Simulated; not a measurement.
Q: Species: the berkelium ion Bk3+. Configuration: [Hg] 5f8 6p5.75 6d0.25 (fractional occupations, a model configuration). Calculated with a radial shooting solver on a logarithmic mesh with Libxc functionals: scalar-relativistic Kohn-Sham, r2SCAN, spin-polarised, spherical densities, finite nucleus; open shells are filled with parallel spins first (spin-orbit coupling, left out, can overturn this in heavy ions); meta-GGA in the generalised Kohn-Sham scheme; Fermi nuclear charge, rms radius 5.82 fm (estimated from 0.836 A^(1/3) + 0.57 fm). Some entries of the table are withheld. Estimate them.

orbital  occ.  eigenvalue (hartree)  <r> (bohr)
1s up       1             -4859.415     0.01260
1s down     1             -4859.415     0.01260
2s up       1             -929.8042     0.05283
2s down     1             -929.8039     0.05283
2p up       3             -757.6897     0.04999
2p down     3             -757.6889     0.04999
3s up       1             -240.1272      0.1364
3s down     1             -240.0863      0.1364
3p up       3             -192.7932      0.1419
3p down     3             -192.7499      0.1419
3d up       5             -154.8592      0.1295
3d down     5             -154.8260      0.1295
4s up       1             -64.16368      0.2937
4s down     1             -64.14442      0.2938
4p up       3             -48.68359      0.3184
4p down     3             -48.67161      0.3184
4d up       5             -34.17167      0.3296
4d down     5             -34.15633      0.3296
4f up       7             -19.25018      0.3215
4f down     7             -19.21636      0.3215
5s up       1             -15.47369      0.6041
5s down     1             -15.35903      0.6019
5p up       3             -10.60913      0.6816
5p down     3             -10.45074      0.6788
5d up       5              -5.72457      0.7894
5d down     5              -5.53336      0.7868
6s up       1              -3.15239       1.311
6s down     1              -2.99305       1.331
6p up       3              -1.94893       1.604
6p down  2.75              -1.83647       1.637
5f up       7              -1.25963         (1)
5f down     1              -1.07225         (2)
6d up    0.25              -0.87390       2.306
7s up       0              -0.85524       3.025
6d down     0              -0.80099       2.376
7s down     0              -0.79591       3.116
7p up       0              -0.60148         (3)

A: 
(1) 5f up <r> (bohr): 1.141
(2) 5f down <r> (bohr): 1.174
(3) 7p up <r> (bohr): 3.833

Cost: the calculation behind this took 0.55 s (wall time) on one thread of Intel Xeon Platinum 8259CL. The host was shared with other jobs.
